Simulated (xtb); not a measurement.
xtb input (GFN-FF):

```bash
xtb mol.xyz --gfnff --opt tight --chrg 0 --uhf 0
```
mol.xyz:
```
6

B     -0.77657967     0.03230627    -0.00413419
N      0.60979542    -0.02536793     0.00324630
H     -1.39837774    -0.98543134    -0.02544751
H     -1.31189213     1.09818051     0.01101914
H      1.19719081     0.79223349     0.02089926
H      1.12740949    -0.88893853    -0.00852404
```

Output:

```
           -------------------------------------------------
          |                Calculation Setup                |
           -------------------------------------------------

          ==================== Thresholds ====================
          CN  :   150.00000
          rep :   500.00000
          disp:  2500.00000
          HB1 :   250.00000
          HB2 :   450.00000

          Pauling EN used:
          Z : 1  EN :  2.20
          Z : 5  EN :  2.04
          Z : 7  EN :  3.04
          electric field strengths (au): 0.000

           -------------------------------------------------
          |           Force Field Initialization            |
           -------------------------------------------------

          distances ...
          ----------------------------------------
          generating topology and atomic info file ...
          pair mat ...
          computing topology distances matrix with Floyd-Warshall algo ...
          making topology EEQ charges ...
          #fragments for EEQ constrain: 1
          ----------------------------------------
          generating topology and atomic info file ...
          pair mat ...
          computing topology distances matrix with Floyd-Warshall algo ...
          making topology EEQ charges ...
          #fragments for EEQ constrain: 1
          rings ...
          # BATM   8
          # H in HB   4
          doing iterative Hueckel for 1 subsystem(s) ...

  atom   neighbors  erfCN metchar sp-hybrid imet pi  qest     coordinates
    1  B       3    2.74   0.04         2    0    1   0.024   -1.467523    0.061050   -0.007812
    2  N       3    2.79   0.00         3    0    1  -0.313    1.152346   -0.047938    0.006135
    3  H       1    0.95   0.02         0    0    0   0.024   -2.642551   -1.862195   -0.048089
    4  H       1    0.95   0.02         0    0    0   0.024   -2.479117    2.075260    0.020823
    5  H       1    0.98   0.00         0    0    0   0.120    2.262363    1.497104    0.039494
    6  H       1    0.98   0.00         0    0    0   0.120    2.130495   -1.679850   -0.016108

          #atoms :   6
          #bonds :   5
          #angl  :   6
          #tors  :   6
          #nmol  :   1
          #optfrag :   1
           -------------------------------------------------
          |                   G F N - F F                   |
          |          A general generic force-field          |
          |                  Version 1.0.3                  |
           -------------------------------------------------
          Number of HB bonds (bound hydrogen)     0
          Number of HB bonds (unbound hydrogen)   0
[...]
------------------------------------------------------------------------

 ANCopt (total)                0 d,  0 h,  0 min,  0.003 sec
 optimizer setup                ...        0 min,  0.000 sec (  5.314%)
 model hessian                  ...        0 min,  0.000 sec (  7.469%)
 ANC generation                 ...        0 min,  0.000 sec (  8.841%)
 coordinate transformation      ...        0 min,  0.000 sec (  1.931%)
 single point calculation       ...        0 min,  0.001 sec ( 23.306%)
 optimization log               ...        0 min,  0.000 sec ( 16.200%)
 hessian update                 ...        0 min,  0.000 sec (  1.369%)
 rational function              ...        0 min,  0.000 sec ( 16.468%)

================
 final structure:
================
6
 xtb: 6.7.1 (edcfbbe)
B           -0.77573068979828        0.03227095072409       -0.00412961320534
N            0.58699368108333       -0.02441935795353        0.00312490988890
H           -1.41091131361204       -0.95031382728251       -0.02491743972480
H           -1.32729274972589        1.06422507730349        0.01034031614630
H            1.22065552942009        0.75556955100900        0.02040852676644
H            1.15383172263280       -0.85434992380055       -0.00776773987150

 Bond Distances (Angstroems)
 ---------------------------
B1-N2=1.3639         B1-H3=1.1702         B1-H4=1.1702         N2-B1=1.3639         N2-H5=1.0051         N2-H6=1.0051
H3-B1=1.1702         H4-B1=1.1702         H5-N2=1.0051         H6-N2=1.0051
 B  H  Rav=1.1702 sigma=0.0000  Rmin=1.1702  Rmax=1.1702     2
 N  H  Rav=1.0051 sigma=0.0000  Rmin=1.0051  Rmax=1.0051     2
 N  B  Rav=1.3639 sigma=0.0000  Rmin=1.3639  Rmax=1.3639     1

 selected bond angles (degree)
 --------------------
H3-B1-N2=120.50                H4-B1-N2=120.50                H4-B1-H3=119.00                H5-N2-B1=126.71
H6-N2-B1=126.71                H6-N2-H5=106.58

 selected dihedral angles (degree)
 ---------------------------------
H5-N2-B1-H3=180.00            H5-N2-B1-H4=  0.00            H6-N2-B1-H3=  0.00            H6-N2-B1-H4=180.00
           -------------------------------------------------
          |                Final Singlepoint                |
           -------------------------------------------------
         :::::::::::::::::::::::::::::::::::::::::::::::::::::
         ::                     SUMMARY                     ::
         :::::::::::::::::::::::::::::::::::::::::::::::::::::
         :: total energy              -0.756217483522 Eh    ::
         :: gradient norm              0.000034035936 Eh/a0 ::
         ::.................................................::
         :: bond energy               -0.768188538855 Eh    ::
         :: angle energy               0.001471436039 Eh    ::
         :: torsion energy             0.000000000000 Eh    ::
         :: repulsion energy           0.032776202553 Eh    ::
         :: electrostat energy        -0.021199271595 Eh    ::
         :: dispersion energy         -0.001077555024 Eh    ::
         :: HB energy                  0.000000000000 Eh    ::
         :: XB energy                  0.000000000000 Eh    ::
         :: bonded atm energy          0.000000243360 Eh    ::
         :: external energy            0.000000000000 Eh    ::
         :: add. restraining           0.000000000000 Eh    ::
         :: total charge              -0.000000000000 e     ::
         :::::::::::::::::::::::::::::::::::::::::::::::::::::

           -------------------------------------------------
          |                Property Printout                |
           -------------------------------------------------

molecular dipole:
                 x           y           z       tot (Debye)
 q only:        0.039      -0.002       0.000       0.099
           -------------------------------------------------
          |                Geometry Summary                 |
           -------------------------------------------------

      molecular mass/u    :       28.8494943
   center of mass at/Å    :       -0.0184130       0.0007660      -0.0000980
  moments of inertia/u·Å² :        0.3358309E+01   0.1797371E+02   0.2133202E+02
rotational constants/cm⁻¹ :        0.5019679E+01   0.9379051E+00   0.7902503E+00

 * 5 selected distances

     #   Z          #   Z                                           value/Å
     1   5 B        2   7 N                                       1.3639225 (max)
     1   5 B        3   1 H                                       1.1701964
     1   5 B        4   1 H                                       1.1701964
     2   7 N        5   1 H                                       1.0050915
     2   7 N        6   1 H                                       1.0050915 (min)

 * 3 distinct bonds (by element types)

   Z      Z             #   av. dist./Å        max./Å        min./Å
   1 H    5 B           2     1.1701964     1.1701964     1.1701964
   1 H    7 N           2     1.0050915     1.0050915     1.0050915
   5 B    7 N           1     1.3639225     1.3639225     1.3639225

optimized geometry written to: xtbopt.xyz

           -------------------------------------------------
          | TOTAL ENERGY               -0.756217483522 Eh   |
          | GRADIENT NORM               0.000034035936 Eh/α |
Note: The following floating-point exceptions are signalling: IEEE_UNDERFLOW_FLAG IEEE_DENORMAL
normal termination of xtb
           -------------------------------------------------
########################################################################
[WARNING] Runtime exception occurred
-1- gfnff_setup: Could not read topology file.
########################################################################

------------------------------------------------------------------------
------------------------------------------------------------------------
 total:
 SCF:
 ANC optimizer:
```
